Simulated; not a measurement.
The first iterations of a band of Cl₃FH₄HfSi (10 atoms, charge 0, multiplicity 1).

Method: RKS PBE-D4/def2-SVP.

- movable images: 9
- climbing image: yes
- spring: 5.0 eV/Å²
- optimiser: quadratic models (default)
- start path: through a guess of the saddle point
- force threshold: 0.05 eV/Å
- iteration limit: 60
- end points: relaxed

First end point:

```xyz
10
Properties=species:S:1:pos:R:3
Hf 0.320 -0.050 0.017
F 0.785 0.263 1.840
Cl 2.383 0.034 -1.083
Cl -0.944 1.686 -0.963
Cl -0.493 -2.221 -0.400
Si -3.186 0.064 1.331
H -3.602 -0.345 -0.047
H -3.801 -0.831 2.365
H -3.504 1.504 1.597
H -1.686 -0.105 1.458
```

Last end point:

```xyz
10
Properties=species:S:1:pos:R:3
Hf -0.305 -0.098 -0.293
F -0.329 -0.961 1.848
Cl 1.507 1.213 0.440
Cl -1.066 1.022 -2.202
Cl -0.060 -2.326 -1.008
Si -2.708 0.443 0.964
H -3.976 -0.205 0.471
H -2.530 -0.248 2.361
H -3.011 1.861 1.378
H -1.251 -0.701 2.154
```

| iteration | highest image above the first end (eV) | largest band force component (eV/Å) |
| --- | --- | --- |
| 1 | 4.155 | 3.975 |
| 2 | 3.212 | 2.009 |
| 3 | 2.386 | 1.258 |
| 4 | 2.139 | 1.967 |
| 5 | 2.118 | 2.114 |
| 6 | 2.097 | 2.022 |
| 7 | 2.070 | 1.933 |

Does the band converge within its limit, and where does its top end?

The run converged. It ended after 22 iterations with the highest image 1.994 eV above the first end. A vibrational analysis at the climbing image gives one clearly imaginary mode, 337i cm⁻¹: a first-order saddle point. The orbitals stay closed-shell, which can raise the energy where a bond breaks towards radicals; this wasn't checked here.

Time of the run: 4 min on 4 threads of Intel(R) Xeon(R) 6975P-C (Granite Rapids), on a shared host, peak memory 0.25 GiB.
